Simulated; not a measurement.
All-electron atom: Cm V in [Rn] 5f6 (the NIST ground configuration).

Method: Dirac Kohn-Sham, PBE, spin-unpolarised, spherical densities, point nucleus; open shells are shared between the two j in proportion to 2j + 1; speed of light set to 411.108 atomic units (3 times the physical value, a model run); computed with a radial shooting solver on a logarithmic mesh with Libxc functionals.

Energy parts (Ry):
total: -57297.4369
kinetic: 58332.3825
electron-nucleus: -136589.8169
Hartree: 21898.8327
exchange-correlation: -938.8353

Orbitals (lengths in bohr, moments of r in powers of bohr):
1s1/2: occ. 2; eigenvalue (Ry) -8186.007; <r> 0.01546; <1/r> 98.13; <r^4> 2.620e-07; <r^2> 0.0003207
2s1/2: occ. 2; eigenvalue (Ry) -1445.714; <r> 0.06450; <1/r> 23.46; <r^4> 0.00004012; <r^2> 0.004886
2p1/2: occ. 2; eigenvalue (Ry) -1400.488; <r> 0.05416; <1/r> 23.50; <r^4> 0.00002461; <r^2> 0.003562
2p3/2: occ. 4; eigenvalue (Ry) -1372.733; <r> 0.05522; <1/r> 22.85; <r^4> 0.00002618; <r^2> 0.003689
3s1/2: occ. 2; eigenvalue (Ry) -371.9540; <r> 0.1608; <1/r> 9.205; <r^4> 0.001286; <r^2> 0.02945
3p1/2: occ. 2; eigenvalue (Ry) -349.7838; <r> 0.1521; <1/r> 9.168; <r^4> 0.001108; <r^2> 0.02677
3p3/2: occ. 4; eigenvalue (Ry) -343.4394; <r> 0.1540; <1/r> 8.995; <r^4> 0.001158; <r^2> 0.02740
3d3/2: occ. 4; eigenvalue (Ry) -302.6496; <r> 0.1331; <1/r> 8.946; <r^4> 0.0007315; <r^2> 0.02062
3d5/2: occ. 6; eigenvalue (Ry) -300.9232; <r> 0.1337; <1/r> 8.894; <r^4> 0.0007429; <r^2> 0.02079
4s1/2: occ. 2; eigenvalue (Ry) -98.37976; <r> 0.3411; <1/r> 4.183; <r^4> 0.02420; <r^2> 0.1308
4p1/2: occ. 2; eigenvalue (Ry) -88.00989; <r> 0.3396; <1/r> 4.107; <r^4> 0.02463; <r^2> 0.1306
4p3/2: occ. 4; eigenvalue (Ry) -86.33768; <r> 0.3431; <1/r> 4.045; <r^4> 0.02564; <r^2> 0.1333
4d3/2: occ. 4; eigenvalue (Ry) -67.24857; <r> 0.3377; <1/r> 3.898; <r^4> 0.02605; <r^2> 0.1309
4d5/2: occ. 6; eigenvalue (Ry) -66.83099; <r> 0.3389; <1/r> 3.880; <r^4> 0.02640; <r^2> 0.1317
4f5/2: occ. 6; eigenvalue (Ry) -40.41763; <r> 0.3226; <1/r> 3.656; <r^4> 0.02537; <r^2> 0.1209
4f7/2: occ. 8; eigenvalue (Ry) -40.29343; <r> 0.3231; <1/r> 3.649; <r^4> 0.02554; <r^2> 0.1213
5s1/2: occ. 2; eigenvalue (Ry) -24.04871; <r> 0.6950; <1/r> 1.965; <r^4> 0.4046; <r^2> 0.5389
5p1/2: occ. 2; eigenvalue (Ry) -19.91048; <r> 0.7210; <1/r> 1.876; <r^4> 0.4809; <r^2> 0.5825
5p3/2: occ. 4; eigenvalue (Ry) -19.49468; <r> 0.7285; <1/r> 1.851; <r^4> 0.5012; <r^2> 0.5946
5d3/2: occ. 4; eigenvalue (Ry) -12.31091; <r> 0.7995; <1/r> 1.655; <r^4> 0.7807; <r^2> 0.7240
5d5/2: occ. 6; eigenvalue (Ry) -12.22338; <r> 0.8023; <1/r> 1.648; <r^4> 0.7919; <r^2> 0.7292
5f5/2: occ. 2.57143; eigenvalue (Ry) -3.92815; <r> 1.074; <1/r> 1.213; <r^4> 3.358; <r^2> 1.363
5f7/2: occ. 3.42857; eigenvalue (Ry) -3.91353; <r> 1.077; <1/r> 1.210; <r^4> 3.391; <r^2> 1.370
6s1/2: occ. 2; eigenvalue (Ry) -5.72531; <r> 1.510; <1/r> 0.8577; <r^4> 9.025; <r^2> 2.534
6p1/2: occ. 2; eigenvalue (Ry) -4.49783; <r> 1.660; <1/r> 0.7739; <r^4> 13.52; <r^2> 3.072
6p3/2: occ. 4; eigenvalue (Ry) -4.42485; <r> 1.679; <1/r> 0.7640; <r^4> 14.14; <r^2> 3.142

The highest occupied level is 5f7/2 at -53.246 eV. The density falls to 0.001 e/bohr^3 at r = 3.35 bohr.

Time and hardware: the run behind this took 0.19 s of wall time on one thread (processor not recorded).
